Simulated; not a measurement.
Reactions of C$_{3}$H$_{4}$BrF, SMILES `C=C(Br)CF`.

Isolated molecules relaxed with PBE0-D4/def2-TZVP; ΔE leaves out vibrations. CCSD(T)/CBS adds triple-zeta CCSD(T) − MP2 to the extrapolated MP2 energy (def2 sets, frozen cores). This one scheme is used for every species. Double bonds are as drawn, so ΔE can hold a change between cis and trans. For Br outer-core shells are correlated without core-valence functions, which leaves a few kJ/mol of doubt a bond. Scalar relativity is left out up to krypton. One conformer a species, not always the lowest.

(1) Order these by ΔE at CCSD(T)/CBS, lowest first. (Estimate.)
A. `C=C(Br)CF` → `FC/C=C/Br`
B. `C=C(Br)CF` + `C[SiH](O)F` → `C[SiH](F)OCF` + `C=CBr`
C. `C=C(Br)CF` → `C=CBr` + `[CH]F`
D. `C=C(Br)CF` → `C/C(F)=C/Br`

Largest T1 diagnostic: 0.018, for `[CH]F`.

Results:

(1) D (-11.2 kJ/mol), A (+7.9 kJ/mol), B (+33.8 kJ/mol), C (+382.0 kJ/mol).

Wall-clock times of runs on species here: PBE0-D4/def2-TZVP vibrational analysis (6 runs), 5.5 s to 2.9 min each. They ran on 2 to 4 threads of various AMD EPYC and Arm Neoverse processors (where recorded). Some shared hosts; development build.
